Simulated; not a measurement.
Neutral plutonium: order these configurations by energy. All-electron calculation, Dirac Kohn-Sham, BLYP, spin-unpolarised, spherical densities, finite nucleus; Fermi nuclear charge, rms radius of each element as measured or else 0.836 A^(1/3) + 0.57 fm. Program: a radial shooting solver on a logarithmic mesh with Libxc functionals. Sub-shells are occupied by j as written (lower j first in brackets). [Rn] 5f(5/2: 5, 7/2: 0) 6d(3/2: 1, 5/2: 0) 7s2; [Rn] 5f(5/2: 5, 7/2: 0) 7s2 7p(1/2: 1, 3/2: 0); [Rn] 5f(5/2: 6, 7/2: 0) 6d(3/2: 1, 5/2: 0) 7s1; [Rn] 5f(5/2: 6, 7/2: 0) 7s1 7p(1/2: 1, 3/2: 0); [Rn] 5f(5/2: 6, 7/2: 0) 7s2.

Answer. From the lowest, in eV above it: [Rn] 5f(5/2: 6, 7/2: 0) 7s2 0.000; [Rn] 5f(5/2: 5, 7/2: 0) 6d(3/2: 1, 5/2: 0) 7s2 1.534; [Rn] 5f(5/2: 6, 7/2: 0) 6d(3/2: 1, 5/2: 0) 7s1 2.365; [Rn] 5f(5/2: 6, 7/2: 0) 7s1 7p(1/2: 1, 3/2: 0) 2.565; [Rn] 5f(5/2: 5, 7/2: 0) 7s2 7p(1/2: 1, 3/2: 0) 2.731.

Cost: 5 timed runs behind this needed 0.15 to 2.7 s of wall time each (median 0.17 s), on one thread (processor not recorded).
